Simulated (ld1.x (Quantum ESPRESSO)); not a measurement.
astatine (At): excitation energies, all-electron against TM

* Element: At (Z = 85)
* Generator: ld1.x (Quantum ESPRESSO) 7.5
* Type: norm-conserving Troullier–Martins (Kleinman–Bylander form)
* Functional: PBE
* Relativity: scalar-relativistic
* Frozen core: [Xe] 4f14
* Valence charge: 17
* Reference configuration: 5d10 6s2 6p3 (charge +2)
* Partial waves: 6s (bound): rc 1.40 bohr; 6p (bound): rc 1.85 bohr; 5d (bound): rc 1.26 bohr
* Local potential: all-electron potential smoothed inside 1.10 bohr (lloc = -2)
* Core correction: Bessel-smoothed model core inside 0.55 bohr

Energies are relative to the spin-unpolarised reference configuration 5d10 6s2 6p3; without spin polarisation the order of configurations can differ from experiment.

(1) Give the all-electron excitation energy and the error of the potential for: 5d10 6s2 6p5; 5d10 6s2 6p4; 5d10 6s2 6p2; 5d10 6s2 6p1; 5d10 6s2 6p5.3; 5d10 6s1 6p5; 5d10 6s1 6p6.

Levels in the configuration 5d10 6s2 6p5.3:

| level | all-electron (eV) | pseudo (eV) |
| --- | --- | --- |
| 5d | -37.206 | -37.240 |
| 6s | -17.049 | -17.042 |
| 6p | -4.528 | -4.521 |

Note: ghost states, extra bound levels that the all-electron valence spectrum of the same l lacks: s at -131.7 eV, p at -64.4 eV. A true bound ghost makes a file unfit for plane-wave use.

## Answers

(1)

```tsv
valence configuration	charge	ΔE all-electron (eV)	error AE − PS (meV)
5d10 6s2 6p5	0	-29.187	+6.6
5d10 6s2 6p4	+1	-18.702	+7.2
5d10 6s2 6p2	+3	27.627	-16
5d10 6s2 6p1	+4	64.742	-39
5d10 6s2 6p5.3	-0.3	-30.862	+5.5
5d10 6s1 6p5	+1	-5.163	-11
5d10 6s1 6p6	0	-16.321	-9.9
```

Timing: the calculation behind this needed 1.8 s on one thread (processor not recorded).
